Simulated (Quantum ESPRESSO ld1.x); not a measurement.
All-electron atom: the lawrencium ion Lr63+ in [Kr] 4d4 (the NIST ground configuration). Method: scalar-relativistic Kohn-Sham, LDA (Slater exchange, Perdew-Wang correlation), spin-polarised, spherical densities, point nucleus; open shells are filled with parallel spins first; computed with ld1.x of Quantum ESPRESSO 7.5.

Unscreened Slater integrals over Kohn-Sham orbitals (eV). They are taken over the spin-up orbitals. Empty in this configuration: 5s.

| integral | value |
|---|---|
| F0(4d,4d) | 93.025 |
| F2(4d,4d) | 47.106 |
| F4(4d,4d) | 32.146 |
| F0(4d,4p) | 92.541 |
| F2(4d,4p) | 46.995 |
| G1(4d,4p) | 58.163 |
| G3(4d,4p) | 37.369 |
| F0(4d,4s) | 95.593 |
| G2(4d,4s) | 47.300 |
| F0(4d,3d) | 118.56 |
| F2(4d,3d) | 36.423 |
| F4(4d,3d) | 18.570 |
| G0(4d,3d) | 11.417 |
| G2(4d,3d) | 14.873 |
| G4(4d,3d) | 11.813 |
| F0(4d,5s) | 67.799 |
| G2(4d,5s) | 8.3034 |
| F0(4p,4p) | 92.385 |
| F2(4p,4p) | 47.688 |
| F0(4p,4s) | 95.315 |
| G1(4p,4s) | 62.734 |
| F0(4p,3d) | 116.68 |
| F2(4p,3d) | 34.471 |
| G1(4p,3d) | 11.099 |
| G3(4p,3d) | 11.339 |
| F0(4p,5s) | 67.698 |
| G1(4p,5s) | 7.4362 |
| F0(4s,4s) | 98.734 |
| F0(4s,3d) | 122.61 |
| G2(4s,3d) | 12.632 |
| F0(4s,5s) | 68.760 |
| G0(4s,5s) | 5.3774 |
| F0(3d,3d) | 208.84 |
| F2(3d,3d) | 107.10 |
| F4(3d,3d) | 69.073 |
| F0(3d,5s) | 77.717 |
| G2(3d,5s) | 4.2389 |
| F0(5s,5s) | 57.744 |

Derived for the open shells (J is the average intra-shell exchange parameter used in DFT+U). 4d: Racah B = F2/49 - 5 F4/441 = 0.5969 eV, C = 35 F4/441 = 2.551 eV, C/B = 4.27, F4/F2 = 0.682, J = (F2 + F4)/14 = 5.661 eV.

The calculation behind this took 1.5 s (wall time) on one thread (processor not recorded).
